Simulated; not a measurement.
The numbers below are computed, except where a source is named.
Kinetic energies: the exact non-interacting value of the Kohn-Sham orbitals and orbital-free approximations, as 100 (|E| - |E exact|)/|E exact|, negative where the magnitude is too small. Species: Mc [Rn] 5f14 6d10 7s2 7p3; Li [He] 2s1; Hg [Hg]; Mo [Kr] 4d5 5s1. Level of theory: non-relativistic Kohn-Sham, r2SCAN, spin-polarised, spherical densities, point nucleus; meta-GGA in the generalised Kohn-Sham scheme (a radial shooting solver on a logarithmic mesh with Libxc functionals). Every spin shell is full or empty, so the densities are truly spherical. Functionals are evaluated on that one density, not self-consistently.

functional            Mc       Li       Hg       Mo
exact (hartree)  43583.2  7.43996  18408.9  3975.74
Thomas-Fermi       -4.10   -10.08    -4.61    -5.56
TF + vW/5          +2.17    +9.39    +2.47    +3.25
APBEK              +0.05    +0.44    +0.05    +0.16
revAPBEK           +0.16    +1.31    +0.19    +0.35
Perdew 92          -0.61    +0.76    -0.67    -0.65
Thakkar            -0.87    +0.76    -0.78    -0.49
Pearson            -0.73    -3.92    -0.83    -0.95
LKT               +13.90   +57.95   +15.92   +20.57
DePristo-Kress     -0.20    -0.06    -0.19    -0.04

Timing: 4 timed runs behind this took 0.18 to 0.49 s of wall time each, on one thread (processor not recorded).
